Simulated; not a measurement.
C3H8BNO can be A, `BNCOC=C`, or B, `C=C(O)B(C)N`.

Isolated molecules relaxed with PBE0-D4/def2-TZVP; ΔE leaves out vibrations. CCSD(T)/CBS is the MP2 limit (def2-TZVPP, def2-QZVPP) plus CCSD(T) − MP2 in def2-TZVPP, frozen cores. DFT in def2-TZVPP. B3LYP here is the variant with VWN-RPA as its local correlation; programs differ in this. One conformer a species, not always the lowest.

Question: Which isomer does CCSD(T)/CBS put lower? Give the gap. (Best estimate.)

Answer: The calculation gave: B, by 140.3 kJ/mol.

Question: Give E(B) − E(A) in kJ/mol with B2PLYP, ωB97M-V, PBE0-D4, HF/def2-TZVPP, CCSD/def2-TZVPP, B3LYP, B3LYP-D4. (Best estimate.)

Answer: The calculation gave: B2PLYP -133.3, ωB97M-V -138.4, PBE0-D4 -140.4, HF/def2-TZVPP -117.7, CCSD/def2-TZVPP -134.9, B3LYP -130.4, B3LYP-D4 -133.8. None reverses the order clearly.

Largest T1 diagnostic: 0.013.

The D4 term adds −3.4 kJ/mol with B3LYP and −1.8 kJ/mol with PBE0; it sums over pairs of atoms, weighted by their polarisabilities, and B3LYP, whose exchange is more repulsive, gets the larger term. In def2-TZVPP, CCSD(T) changes the Hartree–Fock value by −18.3 kJ/mol (the triples alone add −1.1 kJ/mol) and MP2 changes it by −23.9 kJ/mol.

Wall-clock times of runs on species here (14 atoms): PBE0-D4/def2-TZVPP single point (2 runs), 2.5 to 3.7 s each; CCSD(T)/def2-TZVPP single point (2 runs), 7.6 to 20 min each. They ran on 4 threads of Arm Neoverse V1 or Intel Xeon Platinum 8488C. The hosts were shared, and the program was a development build.
